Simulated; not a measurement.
Program: an electronic-structure code. Geometries: PBE0-D4/def2-TZVP. ΔE: electronic, gas phase. CCSD(T)/CBS is the MP2 limit (def2-TZVPP, def2-QZVPP) plus CCSD(T) − MP2 in def2-TZVPP, frozen cores. DFT in def2-TZVPP. B3LYP here is the variant with VWN-RPA as its local correlation; programs differ in this. def2 core potentials past Kr. For Ge, I outer-core shells are correlated without core-valence functions, which leaves a few kJ/mol of doubt a bond. Scalar relativity is left out up to krypton. Each species was taken in one conformer, which may not be the lowest.

`C[S][Ge][OH]` + HI → `CI` + `[OH][Ge][SH]`  (substitution at a C–S bond)

| level | ΔE (eV) |
| --- | --- |
| PBE-D4 | -0.07 |
| r2SCAN-D4 | -0.07 |
| ωB97M-V | -0.09 |
| B2PLYP | -0.11 |
| B3LYP | -0.13 |
| HF/def2-TZVPP | -0.15 |
| MP2/def2-TZVPP | -0.10 |
| SCS-MP2/def2-TZVPP | -0.12 |

Problem. What does CCSD(T)/CBS give? (Estimate.)

Solution. Computed: -0.12 eV. The listed levels differ from it by 0.05, 0.05, 0.03, 0.01, -0.01, -0.03, 0.02, 0.00 eV.

Largest T1 diagnostic among the species: 0.015.

The D4 term adds +0.03 eV with B3LYP and +0.02 eV with PBE0; it sums over pairs of atoms, weighted by their polarisabilities, and B3LYP, whose exchange is more repulsive, gets the larger term. In def2-TZVPP, CCSD(T) changes the Hartree–Fock value by +0.05 eV (the triples alone add +0.01 eV) and MP2 changes it by +0.05 eV.

CCSD(T)/CBS has its own doubt, a few kJ/mol and more with outer-core shells, so smaller differences from it don't rank the levels.

Wall times of runs on species here (2 to 8 atoms): PBE-D4/def2-TZVPP single point (4 runs), 0.4 to 4.2 s each on 2 to 4 threads; CCSD(T)/def2-QZVPP single point (3 runs), 2.6 to 63 s each on 2 to 4 threads, plus one NVIDIA H100 GPU for one of the runs. They ran on AMD EPYC 7R13 or Arm Neoverse V1 (where recorded). Some hosts and some GPUs were shared, so the times are rough. The program was a development build.
